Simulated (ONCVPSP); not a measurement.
Pseudopotential generation for thorium (Th): ONCV, LDA (Perdew-Wang 92), fully relativistic.

ONCVPSP 4.0.1 was run on this input:

```
# ATOM AND REFERENCE CONFIGURATION
# atsym  z   nc   nv     iexc    psfile
  Th 90.00   13    4  -001012      upf
#
#   n    l    f
    1    0    2.00
    2    0    2.00
    2    1    6.00
    3    0    2.00
    3    1    6.00
    3    2   10.00
    4    0    2.00
    4    1    6.00
    4    2   10.00
    4    3   14.00
    5    0    2.00
    5    1    6.00
    5    2   10.00
    6    0    2.00
    6    1    6.00
    6    2    2.00
    7    0    2.00
#
# PSEUDOPOTENTIAL AND OPTIMIZATION
# lmax
    3
#
#   l,   rc,      ep,       ncon, nbas, qcut
    0    2.85    0.00    4    7    3.20
    1    3.15    0.00    4    8    4.70
    2    3.70    0.00    5   10    4.20
    3    3.80    0.05    3    6    3.40
#
# LOCAL POTENTIAL
# lloc, lpopt,  rc(5),   dvloc0
    4    5    1.85    0.00
#
# VANDERBILT-KLEINMAN-BYLANDER PROJECTORs
# l, nproj, debl
    0    2    3.50
    1    2    1.30
    2    1    3.50
    3    2    3.60
#
# MODEL CORE CHARGE
# icmod, fcfact, rcfact
    0    0.00    0.00
#
# LOG DERIVATIVE ANALYSIS
# epsh1, epsh2, depsh
   -3.00    5.00    0.02
#
# OUTPUT GRID
# rlmax, drl
    6.00    0.01
#
# TEST CONFIGURATIONS
# ncnf
    4
# nvcnf
#   n    l    f
    4
    6    0    2.00
    6    1    6.00
    6    2    2.00
    7    0    1.00
#
    4
    6    0    2.00
    6    1    6.00
    6    2    2.00
    7    0    0.00
#
    4
    6    0    2.00
    6    1    6.00
    6    2    1.00
    7    0    0.00
#
    5
    6    0    2.00
    6    1    6.00
    6    2    2.00
    7    0    0.00
    5    3    1.00
#
```

Command:

```bash
oncvpspr.x < Th.dat > Th.out
```

The program printed (shortened: citation, most of the input echo, consistency checks and plot data are left out):

```
ONCVPSP  (Optimized Norm-Conservinng Vanderbilt PSeudopotential)
relativistic version 4.0.1

#   n    l    f        energy (Ha)
    1    0    2.00    -4.0326870D+03
    2    0    2.00    -7.4700788D+02
    2    1    6.00    -5.9374698D+02    -7.1984578D+02
    3    0    2.00    -1.8716099D+02
    3    1    6.00    -1.4595011D+02    -1.7482806D+02
    3    2   10.00    -1.2032085D+02    -1.2624774D+02
    4    0    2.00    -4.7011178D+01
    4    1    6.00    -3.4048649D+01    -4.1501177D+01
    4    2   10.00    -2.3843763D+01    -2.5221641D+01
    4    3   14.00    -1.1902092D+01    -1.2253418D+01
    5    0    2.00    -1.0363526D+01
    5    1    6.00    -6.5435765D+00    -8.2624251D+00
    5    2   10.00    -3.2228729D+00    -3.4752438D+00
    6    0    2.00    -1.6868891D+00
    6    1    6.00    -7.8776506D-01    -1.0796119D+00
    6    2    2.00    -1.1030077D-01    -1.2957540D-01
    7    0    2.00    -1.6786149D-01

Reference configufation results
  iterations    23
  all-electron total energy (Ha)   -2.65230415D+04

Begin loop to  construct optimized pseudo wave functions
and semi-local pseudopoentials for all angular momenta

Calculating optimized projector #   1

 for l=   0

    Fraction of norm inside rc  0.987036
    Optimizing pswf for qcut=   3.20 a_B^-1,  ecut=   5.13 Ha
    Residual kinetic energy error=  1.06D-04 Ha

    Energy error per electron        Cutoff
         Ha          eV             Ha
         0.01000     0.27211        2.10
         0.00100     0.02721        2.80
         0.00010     0.00272        5.53
         0.00001     0.00027       15.29

Calculating optimized projector #   2

 for l=   0

    Fraction of norm inside rc  0.168588
    Optimizing pswf for qcut=   3.20 a_B^-1,  ecut=   5.13 Ha
    Residual kinetic energy error=  6.14D-04 Ha

    Energy error per electron        Cutoff
         Ha          eV             Ha
         0.01000     0.27211        1.91
         0.00100     0.02721        4.30
         0.00010     0.00272       15.64
         0.00001     0.00027       21.18

   Wellstate for l =  1  n =  8 kap= -2
     eigenvalue =   0.5122
     asymptotic potential =   1.0122
     half-point radius =  7.1094

Calculating optimized projector #   1

 for l=   1

    Fraction of norm inside rc  0.951415
    Optimizing pswf for qcut=   4.70 a_B^-1,  ecut=  11.03 Ha
    Residual kinetic energy error=  3.67D-08 Ha

    Energy error per electron        Cutoff
         Ha          eV             Ha
         0.01000     0.27211        3.10
         0.00100     0.02721        3.97
         0.00010     0.00272        5.68
         0.00001     0.00027        8.18

Calculating optimized projector #   2

 for l=   1

    Fraction of norm inside rc  0.172395
    Optimizing pswf for qcut=   4.70 a_B^-1,  ecut=  11.03 Ha
    Residual kinetic energy error=  9.11D-07 Ha

    Energy error per electron        Cutoff
         Ha          eV             Ha
         0.01000     0.27211        2.93
         0.00100     0.02721        4.19
         0.00010     0.00272        8.01
         0.00001     0.00027        9.52

   Wellstate for l =  1  n =  8 kap=  1
     eigenvalue =   0.2204

Calculating optimized projector #   1

 for l=   1

    Fraction of norm inside rc  0.981917
    Optimizing pswf for qcut=   4.70 a_B^-1,  ecut=  11.03 Ha
    Residual kinetic energy error=  3.97D-09 Ha

    Energy error per electron        Cutoff
         Ha          eV             Ha
         0.01000     0.27211        4.33
         0.00100     0.02721        5.74
         0.00010     0.00272        6.94
         0.00001     0.00027        8.12

Calculating optimized projector #   2

 for l=   1

    Fraction of norm inside rc  0.210375
    Optimizing pswf for qcut=   4.70 a_B^-1,  ecut=  11.03 Ha
    Residual kinetic energy error=  5.72D-07 Ha

    Energy error per electron        Cutoff
         Ha          eV             Ha
         0.01000     0.27211        3.75
         0.00100     0.02721        4.97
         0.00010     0.00272        5.98
         0.00001     0.00027        8.12

Calculating optimized projector #   1

 for l=   2

    Fraction of norm inside rc  0.704096
    Optimizing pswf for qcut=   4.20 a_B^-1,  ecut=   8.82 Ha
    Residual kinetic energy error=  2.00D-08 Ha

    Energy error per electron        Cutoff
         Ha          eV             Ha
         0.01000     0.27211        3.08
         0.00100     0.02721        4.33
         0.00010     0.00272        5.36
         0.00001     0.00027        6.31

Calculating optimized projector #   1

 for l=   2

    Fraction of norm inside rc  0.750663
    Optimizing pswf for qcut=   4.20 a_B^-1,  ecut=   8.82 Ha
    Residual kinetic energy error=  1.42D-08 Ha

    Energy error per electron        Cutoff
         Ha          eV             Ha
         0.01000     0.27211        3.37
         0.00100     0.02721        4.69
         0.00010     0.00272        5.84
         0.00001     0.00027        6.71

WARNING wellstate: localized bound state found for n= 5 l= 3
WARNING this state with energy -0.13148292
WARNING will be used for the first projector

   Wellstate for l =  3  n = 10 kap= -4
     eigenvalue =   3.4685
     asymptotic potential =   3.9685
     half-point radius =  6.3137

Calculating optimized projector #   1

 for l=   3

    Fraction of norm inside rc  0.976596
    Optimizing pswf for qcut=   3.40 a_B^-1,  ecut=   5.76 Ha
    Residual kinetic energy error=  2.27D-03 Ha

    Energy error per electron        Cutoff
         Ha          eV             Ha
         0.01000     0.27211        5.21
         0.00100     0.02721        8.39
         0.00010     0.00272       18.64
         0.00001     0.00027       44.23

Calculating optimized projector #   2

 for l=   3

    Fraction of norm inside rc  0.207256
    Optimizing pswf for qcut=   3.40 a_B^-1,  ecut=   5.76 Ha
    Residual kinetic energy error=  1.42D-03 Ha

    Energy error per electron        Cutoff
         Ha          eV             Ha
         0.01000     0.27211        5.34
         0.00100     0.02721        6.06
         0.00010     0.00272       16.26
         0.00001     0.00027       28.95

   Wellstate for l =  3  n =  5 kap=  3
     eigenvalue =   0.0500

   Wellstate for l =  3  n = 10 kap=  3
     eigenvalue =   3.4444

Calculating optimized projector #   1

 for l=   3

    Fraction of norm inside rc  0.981228
    Optimizing pswf for qcut=   3.40 a_B^-1,  ecut=   5.76 Ha
    Residual kinetic energy error=  2.40D-03 Ha

    Energy error per electron        Cutoff
         Ha          eV             Ha
         0.01000     0.27211        5.23
         0.00100     0.02721        8.89
         0.00010     0.00272       19.00
         0.00001     0.00027       45.12

Calculating optimized projector #   2

 for l=   3

    Fraction of norm inside rc  0.208099
    Optimizing pswf for qcut=   3.40 a_B^-1,  ecut=   5.76 Ha
    Residual kinetic energy error=  1.63D-03 Ha

    Energy error per electron        Cutoff
         Ha          eV             Ha
         0.01000     0.27211        5.35
         0.00100     0.02721        6.06
         0.00010     0.00272       16.50
         0.00001     0.00027       30.11

Construct Vanderbilt / Kleinmman-Bylander projectors

B matrix Hermiticity error, ll=  0  kap= -1
   1   2    1.4419D-04

  Orthonormal projector coefficients  5.1081E+00  9.9638E-01

B matrix Hermiticity error, ll=  1  kap= -2
   1   2   -9.8899D-05

  Orthonormal projector coefficients  4.0606E+00  5.8192E-01

B matrix Hermiticity error, ll=  1  kap=  1
   1   2   -1.3268D-04

  Orthonormal projector coefficients  3.6381E+00  5.4484E-01

B matrix Hermiticity error, ll=  3  kap= -4
   1   2    3.1510D-04

  Orthonormal projector coefficients  1.8446E+00 -1.3322E+00

B matrix Hermiticity error, ll=  3  kap=  3
   1   2    3.2579D-04

  Orthonormal projector coefficients  1.8605E+00 -1.3438E+00

 Orthonormal scalar projector coefficients, l =  1
  3.9011E+00  5.7853E-01  9.6693E-03  8.3932E-06

 Orthonormal spin-orbit projector coefficients, l =  1
  5.1788E-01 -2.7927E-01  6.7869E-02 -7.4640E-05

 Orthonormal scalar projector coefficients, l =  2
  1.8025E+00  9.8462E-04

 Orthonormal spin-orbit projector coefficients, l =  2
 -3.8178E-02  3.0991E-02

 Orthonormal scalar projector coefficients, l =  3
  1.8511E+00 -1.3369E+00  1.0178E-04 -3.1925E-05

 Orthonormal spin-orbit projector coefficients, l =  3
 -1.8928E-02  1.5841E-02  2.8729E-03 -1.0372E-03

Pseudoatom total energy  -36.634518

Diagnostic tests using Vanderbilt-Kleinman-Bylander pseudopotentials
  relativistic with J = L +/- 1/2 projectors

   l  kap   rcore       rmatch      e in        delta e    norm test   slope test

   0  -1   2.8516034   2.9381842  -1.6868891   0.0000005   1.0001261   1.0001142
   0  -1   2.8516034   2.9381842  -0.1678615   0.0000004   1.0000236   1.0000195

   1  -2   3.1568561   3.2527051  -0.7877651   0.0000000   1.0000767   1.0000764
   1   1   3.1568561   3.2527051  -1.0796119   0.0000003   1.0001018   1.0000956
   1  -2   3.1568561   3.2527051   0.5122349   0.0000048   1.0001011   1.0001011
   1   1   3.1568561   3.2527051   0.4583406   0.0000035   1.0000849   1.0000849

   2  -3   3.7102252   3.8228757  -0.1103008  -0.0000003   0.9999992   1.0000048
   2   2   3.7102252   3.8228757  -0.1295754   0.0000001   1.0000004   0.9999989

   3  -4   3.8000752   3.9154537  -0.1314829  -0.0000486   0.9987566   0.9986419
   3   3   3.8000752   3.9154537  -0.1555691  -0.0000459   0.9986289   0.9985281
run_diag_r: lschvkbbe ERROR   2   3  -4  60  3.46851709E+00  3.86536879E+00
   3  -4   3.8000752   3.9154537   3.4685171   0.3968517   2.8869135   2.7590245
run_diag_r: lschvkbbe ERROR   2   3   3  60  3.46226653E+00  3.85849318E+00
   3   3   3.8000752   3.9154537   3.4622665   0.3962267   1.8263690   3.4018386

Diagnostic tests using Vanderbilt-Kleinman-Bylander pseudopotentials
  relativistic with scalar and spin-orbit non-local projectors

   l  kap   rcore       rmatch      e in        delta e    norm test   slope test

   0  -1   2.8516034   2.9381842  -1.6868891   0.0000005   1.0001261   1.0001142
   0  -1   2.8516034   2.9381842  -0.1678615   0.0000004   1.0000236   1.0000195

   1  -2   3.1568561   3.2527051  -0.7877651   0.0000015   1.0000799   1.0000809
   1   1   3.1568561   3.2527051  -1.0796119  -0.0000024   1.0000902   1.0000823
   1  -2   3.1568561   3.2527051   0.5122349   0.0000085   1.0000998   1.0000998
   1   1   3.1568561   3.2527051   0.4583406  -0.0000095   1.0000860   1.0000860

   2  -3   3.7102252   3.8228757  -0.1103008  -0.0001372   1.0002463   0.9991832
   2   2   3.7102252   3.8228757  -0.1295754  -0.0001562   1.0003099   0.9993399

   3  -4   3.8000752   3.9154537  -0.1314829  -0.0000397   0.9988086   0.9987158
   3   3   3.8000752   3.9154537  -0.1555691  -0.0000372   0.9986851   0.9986033
run_diag_r: lschvkbbe ERROR   2   3  -4  60  3.46851709E+00  3.86536879E+00
   3  -4   3.8000752   3.9154537   3.4685171   0.3968517   2.8868492   2.7588342
run_diag_r: lschvkbbe ERROR   2   3   3  60  3.46226653E+00  3.85849318E+00
   3   3   3.8000752   3.9154537   3.4622665   0.3962267   1.8263476   3.4013914

Ghost test for J = L + 1/2

 Testing for bound ghosts
   n   l    E NL Schr. Eq   E Basis Diag.   E Cutoff

   1   0       -1.686889       -1.686888     23.60
   2   0       -0.167861       -0.163943     23.60

   2   1       -0.787765       -0.787765     30.69

   3   2       -0.110301       -0.110150     32.23

   4   3       -0.131531       -0.131240     15.08

 Testing for highly-localized positive-energy ghosts
       l    <radius>/rc     E Basis Diag.   E Cutoff

       0        0.529631        0.812813     23.60  WARNING - GHOST(+)

       3        0.878437        3.787768     15.08  WARNING - GHOST(+)

Ghost test for J = L - 1/2

 Testing for bound ghosts
   n   l    E NL Schr. Eq   E Basis Diag.   E Cutoff

   1   0       -1.686889       -1.686888     23.60
   2   0       -0.167861       -0.163943     23.60

   2   1       -1.079612       -1.079611     30.69

   3   2       -0.129575       -0.129491     32.23

   4   3       -0.155615       -0.155315     15.08

 Testing for highly-localized positive-energy ghosts
       l    <radius>/rc     E Basis Diag.   E Cutoff

       0        0.529631        0.812813     23.60  WARNING - GHOST(+)

       3        0.959908        3.797787     15.08  WARNING - GHOST(+)

Test configuration 0

   n   l kap    f        eae           eps        diff
   1   0  -1  2.0000-4032.68699671
   2   0  -1  2.0000 -747.00788101
   2   1  -2  4.0000 -593.74698051
   2   1   1  2.0000 -719.84577840
   3   0  -1  2.0000 -187.16098827
   3   1  -2  4.0000 -145.95010717
   3   1   1  2.0000 -174.82806206
   3   2  -3  6.0000 -120.32085279
   3   2   2  4.0000 -126.24774460
   4   0  -1  2.0000  -47.01117796
   4   1  -2  4.0000  -34.04864870
   4   1   1  2.0000  -41.50117662
   4   2  -3  6.0000  -23.84376344
   4   2   2  4.0000  -25.22164106
   4   3  -4  8.0000  -11.90209234
   4   3   3  6.0000  -12.25341774
   5   0  -1  2.0000  -10.36352555
   5   1  -2  4.0000   -6.54357649
   5   1   1  2.0000   -8.26242515
   5   2  -3  6.0000   -3.22287290
   5   2   2  4.0000   -3.47524383
   6   0  -1  2.0000   -1.68688911   -1.68688859    5.24E-07
   6   1  -2  4.0000   -0.78776506   -0.78776502    3.37E-08
   6   1   1  2.0000   -1.07961186   -1.07961155    3.12E-07
   6   2  -3  1.2000   -0.11030077   -0.11030110   -3.21E-07
   6   2   2  0.8000   -0.12957540   -0.12957532    7.80E-08
   7   0  -1  2.0000   -0.16786149   -0.16786114    3.54E-07

    Total energies and differences
      AE_ref= -2.65230415E+04  AE_tst= -2.65230415E+04  dif=  0.00E+00
      PS_ref= -3.66345180E+01  PS_tst= -3.66345180E+01  dif=  4.97E-14
      PSP excitation error= -4.97E-14

Test configuration 1

   n   l kap    f        eae           eps        diff
   1   0  -1  2.0000-4032.91232723
   2   0  -1  2.0000 -747.23218489
   2   1  -2  4.0000 -593.97125943
   2   1   1  2.0000 -720.07016899
   3   0  -1  2.0000 -187.38531336
   3   1  -2  4.0000 -146.17442955
   3   1   1  2.0000 -175.05238622
   3   2  -3  6.0000 -120.54511686
   3   2   2  4.0000 -126.47200327
   4   0  -1  2.0000  -47.23550004
   4   1  -2  4.0000  -34.27295292
   4   1   1  2.0000  -41.72549635
   4   2  -3  6.0000  -24.06804480
   4   2   2  4.0000  -25.44592776
   4   3  -4  8.0000  -12.12637540
   4   3   3  6.0000  -12.47770330
   5   0  -1  2.0000  -10.58754242
   5   1  -2  4.0000   -6.76745087
   5   1   1  2.0000   -8.48640365
   5   2  -3  6.0000   -3.44649557
   5   2   2  4.0000   -3.69891768
   6   0  -1  2.0000   -1.90950016   -1.91083253   -1.33E-03
   6   1  -2  4.0000   -1.00892242   -1.00897824   -5.58E-05
   6   1   1  2.0000   -1.30175670   -1.30211856   -3.62E-04
   6   2  -3  1.2000   -0.31531956   -0.31510628    2.13E-04
   6   2   2  0.8000   -0.33719932   -0.33697886    2.20E-04
   7   0  -1  1.0000   -0.35649464   -0.35661403   -1.19E-04

    Total energies and differences
      AE_ref= -2.65230415E+04  AE_tst= -2.65227811E+04  dif=  2.60E-01
      PS_ref= -3.66345180E+01  PS_tst= -3.63740689E+01  dif=  2.60E-01
      PSP excitation error= -4.90E-05

Test configuration 2

   n   l kap    f        eae           eps        diff
   1   0  -1  2.0000-4033.17173586
   2   0  -1  2.0000 -747.49021623
   2   1  -2  4.0000 -594.22925180
   2   1   1  2.0000 -720.32831147
   3   0  -1  2.0000 -187.64328634
   3   1  -2  4.0000 -146.43239166
   3   1   1  2.0000 -175.31036373
   3   2  -3  6.0000 -120.80301864
   3   2   2  4.0000 -126.72990237
   4   0  -1  2.0000  -47.49336232
   4   1  -2  4.0000  -34.53076924
   4   1   1  2.0000  -41.98335587
   4   2  -3  6.0000  -24.32582501
   4   2   2  4.0000  -25.70372229
   4   3  -4  8.0000  -12.38415372
   4   3   3  6.0000  -12.73548861
   5   0  -1  2.0000  -10.84470274
   5   1  -2  4.0000   -7.02430178
   5   1   1  2.0000   -8.74347986
   5   2  -3  6.0000   -3.70285150
   5   2   2  4.0000   -3.95537677
   6   0  -1  2.0000   -2.16344213   -2.16684742   -3.41E-03
   6   1  -2  4.0000   -1.25931939   -1.25957287   -2.53E-04
   6   1   1  2.0000   -1.55442071   -1.55541394   -9.93E-04
   6   2  -3  1.2000   -0.54406528   -0.54358479    4.80E-04
   6   2   2  0.8000   -0.56890228   -0.56840177    5.01E-04
   7   0  -1  0.0000   -0.56114289   -0.56114289    0.00E+00

    Total energies and differences
      AE_ref= -2.65230415E+04  AE_tst= -2.65223231E+04  dif=  7.18E-01
      PS_ref= -3.66345180E+01  PS_tst= -3.59158391E+01  dif=  7.19E-01
      PSP excitation error= -3.05E-04

Test configuration 3

   n   l kap    f        eae           eps        diff
   1   0  -1  2.0000-4033.52705677
   2   0  -1  2.0000 -747.84738532
   2   1  -2  4.0000 -594.58640856
   2   1   1  2.0000 -720.68526399
   3   0  -1  2.0000 -187.99963974
   3   1  -2  4.0000 -146.78868299
   3   1   1  2.0000 -175.66676780
   3   2  -3  6.0000 -121.15957807
   3   2   2  4.0000 -127.08651221
   4   0  -1  2.0000  -47.84875618
   4   1  -2  4.0000  -34.88599352
   4   1   1  2.0000  -42.33875650
   4   2  -3  6.0000  -24.68104014
   4   2   2  4.0000  -26.05899328
   4   3  -4  8.0000  -12.73932703
   4   3   3  6.0000  -13.09069078
   5   0  -1  2.0000  -11.19793873
   5   1  -2  4.0000   -7.37667447
   5   1   1  2.0000   -9.09647700
   5   2  -3  6.0000   -4.05413698
   5   2   2  4.0000   -4.30690758
   6   0  -1  2.0000   -2.50639917   -2.50778418   -1.39E-03
   6   1  -2  4.0000   -1.58902311   -1.58859192    4.31E-04
   6   1   1  2.0000   -1.89201014   -1.89171522    2.95E-04
   6   2  -3  0.6000   -0.83409031   -0.83348948    6.01E-04
   6   2   2  0.4000   -0.86350538   -0.86275517    7.50E-04
   7   0  -1  0.0000   -0.81046923   -0.81046923    0.00E+00

    Total energies and differences
      AE_ref= -2.65230415E+04  AE_tst= -2.65216255E+04  dif=  1.42E+00
      PS_ref= -3.66345180E+01  PS_tst= -3.52188373E+01  dif=  1.42E+00
      PSP excitation error=  2.98E-04

Test configuration 4

   n   l kap    f        eae           eps        diff
   1   0  -1  2.0000-4032.72305614
   2   0  -1  2.0000 -747.03180774
   2   1  -2  4.0000 -593.77109838
   2   1   1  2.0000 -719.87225407
   3   0  -1  2.0000 -187.17284147
   3   1  -2  4.0000 -145.96183594
   3   1   1  2.0000 -174.84065015
   3   2  -3  6.0000 -120.33318442
   3   2   2  4.0000 -126.26048644
   4   0  -1  2.0000  -47.02509439
   4   1  -2  4.0000  -34.06309384
   4   1   1  2.0000  -41.51513431
   4   2  -3  6.0000  -23.85815212
   4   2   2  4.0000  -25.23593553
   4   3  -4  8.0000  -11.91524239
   4   3   3  6.0000  -12.26648998
   5   0  -1  2.0000  -10.38015672
   5   1  -2  4.0000   -6.56447088
   5   1   1  2.0000   -8.28018621
   5   2  -3  6.0000   -3.25211504
   5   2   2  4.0000   -3.50264370
   6   0  -1  2.0000   -1.76599947   -1.81955817   -5.36E-02
   6   1  -2  4.0000   -0.89829964   -0.92536318   -2.71E-02
   6   1   1  2.0000   -1.17363357   -1.21292370   -3.93E-02
   6   2  -3  1.2000   -0.25625771   -0.25945485   -3.20E-03
   6   2   2  0.8000   -0.27383655   -0.27846492   -4.63E-03
   7   0  -1  0.0000   -0.31758102   -0.56114289   -2.44E-01
   5   3  -4  0.5714   -0.21398688   -0.27715733   -6.32E-02
   5   3   3  0.4286   -0.23487308   -0.30097361   -6.61E-02

    Total energies and differences
      AE_ref= -2.65230415E+04  AE_tst= -2.65227344E+04  dif=  3.07E-01
      PS_ref= -3.66345180E+01  PS_tst= -3.63616926E+01  dif=  2.73E-01
      PSP excitation error=  3.42E-02
```

The run took about 11 s on one core of a shared server CPU.
